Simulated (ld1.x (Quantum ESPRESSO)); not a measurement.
## Scattering properties, PAW potential for iridium

Ir (Z = 77), PAW, made with ld1.x (Quantum ESPRESSO) 7.5 (LDA (PZ), scalar-relativistic). Core [Kr] 4d10, reference 4f14 5s2 5p6 5d7 6s2 6p0. Waves: 5s (bound): rcut 1.25, rcutus 1.35 bohr; 6s (bound): rcut 1.25, rcutus 1.35 bohr; 5p (bound): rcut 1.50, rcutus 1.70 bohr; 6p (bound, empty): rcut 1.50, rcutus 1.70 bohr; 5d (bound): rcut 1.90, rcutus 2.35 bohr; 5d channel at 0.8 Ry: rcut 1.90, rcutus 2.35 bohr; 4f (bound): rcut 0.90, rcutus 1.10 bohr; 4f channel at -0.9 Ry: rcut 0.90, rcutus 1.10 bohr. Local part: all-electron potential smoothed inside 1.00 bohr (lloc = -1). Core correction: Bessel-smoothed model core inside 0.90 bohr. Augmentation charge: PSQ, inside the norm-conserving radii.

The phase is arctan(r·u′/u) with u = r·R(r), unwrapped; energies in Ry, scanned from -9 to 5 Ry. A pole is an energy at which the radial function vanishes at the test radius. The pseudo phase is shifted by a multiple of π to meet the all-electron one at the reference energy, and phase errors are pseudo minus all-electron; the curves can meet again beyond the range given. Levels narrower than the energy grid can be missing from the lists of poles. Where the grid stepped over a known ghost or core level, its pole and its step of π were put in at the level’s energy. n/a: not evaluated, since a narrow level or a reset projector energy made the automatic matching unsafe.

| channel | radius (bohr) | reference energy (Ry) | poles, all-electron | poles, pseudo | unbroken range about the reference energy with phases within 0.05 rad | phase error 1 Ry above the reference energy (rad) |
| --- | --- | --- | --- | --- | --- | --- |
| s | 2.55 | -0.48 | 1.92 | -6.48, 1.92 | n/a | n/a |
| p | 2.55 | -0.10 | -3.98, 3.72 | -3.98, 3.40 | below 4.2 | -0.008 |
| d | 2.55 | -0.54 | -0.07 | -3.28, -0.08, 2.79 | -1.7 to 1.6 | -0.001 |
| f | 2.55 | -4.60 | 3.83 | 3.82 | the whole range | +0.000 |

Note: ghost state, extra bound levels that the all-electron valence spectrum of the same l lacks: s at -88.2 eV (p, d not tested). A true bound ghost makes a file unfit for plane-wave use. Its overlap operator is not positive definite in a basis up to 400 Ry (lowest eigenvalue p -0.08, d -1.32), so the file is unfit for use: the generalised eigenproblem breaks down once the basis is large enough, and its test numbers describe a broken file.

Phases in the f channel:

```
E (Ry)  all-electron  pseudo
 -9.00         1.447   1.447
 -8.76         1.445   1.445
 -8.52         1.444   1.444
 -8.28         1.442   1.442
 -8.04         1.440   1.440
 -7.80         1.438   1.438
 -7.56         1.437   1.437
 -7.32         1.435   1.435
 -7.08         1.433   1.433
 -6.84         1.431   1.431
 -6.60         1.428   1.429
 -6.36         1.426   1.426
 -6.12         1.424   1.424
 -5.88         1.421   1.421
 -5.64         1.418   1.418
 -5.40         1.416   1.416
 -5.16         1.412   1.412
 -4.92         1.409   1.409
 -4.68         1.403   1.403
 -4.44         1.405   1.405
 -4.20         1.400   1.400
 -3.96         1.395   1.395
 -3.72         1.391   1.391
 -3.48         1.386   1.386
 -3.24         1.381   1.381
 -3.00         1.376   1.376
 -2.76         1.370   1.370
 -2.52         1.363   1.363
 -2.28         1.356   1.356
 -2.04         1.348   1.348
 -1.80         1.339   1.339
 -1.56         1.329   1.329
 -1.32         1.317   1.317
 -1.08         1.304   1.304
 -0.84         1.289   1.289
 -0.60         1.271   1.271
 -0.36         1.250   1.250
 -0.12         1.224   1.224
  0.12         1.191   1.191
  0.36         1.148   1.148
  0.60         1.091   1.091
  0.84         1.010   1.010
  1.08         0.886   0.886
  1.32         0.684   0.684
  1.56         0.336   0.335
  1.80        -0.190  -0.192
  2.04        -0.698  -0.700
  2.28        -1.022  -1.024
  2.52        -1.212  -1.213
  2.76        -1.331  -1.332
  3.00        -1.411  -1.412
  3.24        -1.470  -1.472
  3.48        -1.517  -1.518
  3.72        -1.555  -1.556
  3.96        -1.588  -1.590
  4.20        -1.619  -1.621
  4.44        -1.648  -1.651
  4.68        -1.678  -1.681
  4.92        -1.710  -1.714
```

The run behind this took 1.7 s of wall time on one thread (processor not recorded).
